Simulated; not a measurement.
Harmonic frequencies (cm⁻¹) at PBE0-D4/def2-TZVP from the program: 98, 145, 171, 183, 199, 214, 235, 271, 283, 375, 411, 433, 459, 535, 740, 791, 809, 2698, 3926, 3929, 3941.

Each molecule was computed in one conformer, which needn't be the lowest.

Q: Which molecule is it?
A. `[NH2][Ti]([NH2])([F])[F]`
B. `O=C=[N][Ti]([F])([F])[N]=C=O`
C. `[OH][Ti]([OH])([OH])[SH]`
D. `[NH2][Ti]([NH2])([Cl])[Cl]`

A: C.

Wall-clock times of runs on species here: PBE0-D4/def2-TZVP vibrational analysis (4 runs), 1.7 to 2.9 min each. They ran on 2 to 4 threads of various AMD EPYC and Arm Neoverse processors, plus one NVIDIA H100 GPU for one of the runs. Shared hosts and GPUs; development build.
